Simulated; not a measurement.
Reactions of CH5BO, SMILES `BCO`.

Computed with an electronic-structure code on PBE0-D4/def2-TZVP structures; ΔE is electronic, products minus reactants. CCSD(T)/CBS is the MP2 limit (def2-TZVPP, def2-QZVPP) plus CCSD(T) − MP2 in def2-TZVPP, frozen cores. This one scheme is used for every species. Double bonds are as drawn, so ΔE can hold a change between cis and trans. Functionals use def2-TZVPP. B3LYP here is the variant with VWN-RPA as its local correlation; programs differ in this. Open shells (•) are unrestricted, without spin–orbit coupling. For Ga, Se outer-core shells are correlated without core-valence functions, which leaves a few kJ/mol of doubt a bond. Scalar relativity is left out up to krypton. Each species was taken in one conformer, which may not be the lowest. Close contacts that the SMILES don't draw, and that count in the energies: O···B 1.68 Å in `BCO`; O···Ga 2.13 Å in `B[CH]([GaH2])CO`.

```csv
reaction,B3LYP-D4 (kJ/mol),CCSD(T)/CBS(def2) (kJ/mol)
`BCO` + `[CH3][AlH][OH]` → `B[O][AlH][CH3]` + CH₃OH,-150,-140
`BCO` + `OCS` → `BSCO` + CH₃OH,-117,-112
`BCO` + `B[CH2][GaH2]` → `B[CH]([GaH2])CO` + BH₃,-5,-11
`BCO` + `CC(C)N` → `BNC(C)C` + CH₃OH,-163,-154
`BCO` → `[BH2]`• + `[CH2]O`•,407,429
`BCO` → `[CH2]` (triplet) + `BO`,227,236
`BCO` + `N=C[SeH]` → `BC/N=C/[SeH]` + H₂O,-42,-44
`BCO` + `C/N=C/O` → `BCO/C=N/C` + H₂O,-17,-16
`BCO` + `OB[SiH3]` → `BOB[SiH3]` + CH₃OH,-111,-106
`BCO` + `N=C([SiH3])S` → `BSC(=N)[SiH3]` + CH₃OH,-100,-97
```

Largest T1 diagnostic: 0.016, for `[CH2]O`•.

Wall-clock times of runs on species here (3 to 15 atoms): PBE0-D4/def2-TZVPP single point (24 runs), 0.2 to 3.7 s each on 2 to 4 threads, plus one NVIDIA H100 GPU for one of the runs; PBE0-D4/def2-TZVP vibrational analysis (20 runs), 0.8 s to 2.9 min each on 2 to 4 threads. They ran on various AMD EPYC, Arm Neoverse and Intel Xeon processors (where recorded). Some hosts and some GPUs were shared, and the program was a development build.
